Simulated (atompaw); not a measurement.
Logarithmic derivatives: Dy (Z = 66), PAW (atompaw)

Dy, PAW, made with atompaw 4.2.0.5 (PBEsol, scalar-relativistic). Core [Xe], reference 4f9 5d1 6s2 6p0. Waves: 6s (bound): rc 3.00 bohr; 6s channel at 2.25 Ry: rc 3.00 bohr; 6p (bound, empty): rc 3.00 bohr; 6p channel at 0.8 Ry: rc 3.00 bohr; 5d (bound): rc 3.00 bohr; 5d channel at 4.3 Ry: rc 3.00 bohr; 4f (bound): rc 0.65 bohr; 4f channel at -0.35 Ry: rc 0.65 bohr. Local part: troulliermartins scheme with l = 4 at 0.5 Ry, radius 2.10 bohr. Core correction: smooth core density matched at 2.80 bohr. Augmentation charge: besselshape compensation charge, radius 2.25 bohr; PAW radius 3.00 bohr; waves and projectors: custom polynom vanderbiltortho.

The phase is arctan(r·u′/u) with u = r·R(r), unwrapped; energies in Ry, scanned from -3 to 5 Ry. A pole is an energy at which the radial function vanishes at the test radius. The pseudo phase is shifted by a multiple of π to meet the all-electron one at the reference energy, and phase errors are pseudo minus all-electron; the curves can meet again beyond the range given. Levels narrower than the energy grid can be missing from the lists of poles.

```tsv
channel	radius (bohr)	reference energy (Ry)	poles, all-electron	poles, pseudo	unbroken range about the reference energy with phases within 0.05 rad	phase error 1 Ry above the reference energy (rad)
s	3.00	-0.32	1.95	1.95	below 4.2	-0.001
p	3.00	-0.10	-2.00, 3.22	-2.08, 3.16	-2.0 to 4.6	-0.000
d	3.00	-0.17	0.45	0.45	below 2.3	-0.004
f	3.00	-0.68	-0.65, 3.17	-0.65, 3.13	below 4.2	-0.000
```

Note: ghost states, extra bound levels that the all-electron valence spectrum of the same l lacks: s at -190.7 eV, p at -29.7 eV. A true bound ghost makes a file unfit for plane-wave use.

Phases in the p channel:

| E (Ry) | all-electron | pseudo |
| --- | --- | --- |
| -3.00 | 1.331 | 1.322 |
| -2.52 | 1.245 | 1.193 |
| -2.04 | -1.503 | -1.611 |
| -1.56 | -1.763 | -1.769 |
| -1.08 | -1.838 | -1.839 |
| -0.60 | -1.925 | -1.925 |
| -0.12 | -2.078 | -2.078 |
| 0.36 | -2.475 | -2.475 |
| 0.84 | -3.561 | -3.561 |
| 1.32 | -4.266 | -4.266 |
| 1.80 | -4.497 | -4.498 |
| 2.28 | -4.603 | -4.605 |
| 2.76 | -4.667 | -4.671 |
| 3.24 | -4.714 | -4.720 |
| 3.72 | -4.753 | -4.765 |
| 4.20 | -4.790 | -4.814 |
| 4.68 | -4.832 | -4.885 |

Run time: the atompaw run behind this took 79 s of wall time on one thread (processor not recorded).
